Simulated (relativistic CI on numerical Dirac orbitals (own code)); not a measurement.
# Radial parameters of Hs³⁵⁺

Calculated at this level of theory: Dirac-Coulomb-Breit CI, orbitals from a KLI potential per configuration, a model potential for QED, unscaled Slater integrals (own radial code, finite nucleus).

Slater integrals F^k, G^k are unscaled and averaged over j, outside the closed core [Kr] 4d10 4f14; ζ comes from projecting the Hamiltonian with its Breit term on Σ l·s of the shell.

- 5s2.5p6.5d5: F^2(5d,5d) = 184480, F^4(5d,5d) = 127890, ζ(5d) = 100780 cm⁻¹; <r>(5d) = 0.5614, <r^2>(5d) = 0.3546 (bohr units).
- 5s2.5p6.5d4.5f: F^2(5d,5d) = 184490, F^4(5d,5d) = 127890, ζ(5d) = 100990, F^2(5d,5f) = 176620, F^4(5d,5f) = 121180, G^1(5d,5f) = 217600, G^3(5d,5f) = 140730, G^5(5d,5f) = 103380, ζ(5f) = 18201 cm⁻¹; <r>(5d) = 0.5613, <r^2>(5d) = 0.3544, <r>(5f) = 0.5926, <r^2>(5f) = 0.3983 (bohr units).
- 5s2.5p5.5d6: ζ(5p) = 1.0264e+06, F^2(5d,5d) = 184550, F^4(5d,5d) = 127940, F^2(5p,5d) = 189920, G^1(5p,5d) = 233000, G^3(5p,5d) = 149280, ζ(5d) = 101150 cm⁻¹; <r>(5p) = 0.5155, <r^2>(5p) = 0.2983, <r>(5d) = 0.5611, <r^2>(5d) = 0.3542 (bohr units).

(1) Give the Racah parameters of the d shell in 5s2.5p6.5d5.

Averages of the first 10 configurations, taken without configuration mixing, which lowers the lowest level and can move excited configurations by several eV; other configurations of the list can lie among them:

```tsv
Configuration	Parity	States	Average energy above the lowest level (eV)
5s2.5p6.5d5	even	252	64.4
5s2.5p6.5d4.5f	odd	2940	274.9
5s2.5p5.5d6	odd	1260	307.7
5s2.5p6.5d3.5f.6s	odd	3360	527.6
5s2.5p6.5d4.6p	odd	1260	419.0
5s2.5p6.5d3.6s.6p	odd	1440	672.1
5s2.5p6.5d3.6s2	even	120	571.5
5s2.5p6.5d2.5f.6s2	odd	630	784.6
5s2.5p6.5d2.6s2.6p	odd	270	929.4
5p6.5d7	even	120	1029.2
```

Answers

(1) B = F²/49 − 5F⁴/441 = 2315 cm⁻¹ and C = 35F⁴/441 = 10150 cm⁻¹.

The run behind this took 1 s of wall time on one thread of Intel Xeon 6975P-C (Granite Rapids). The host was shared with other jobs, which can slow a run.
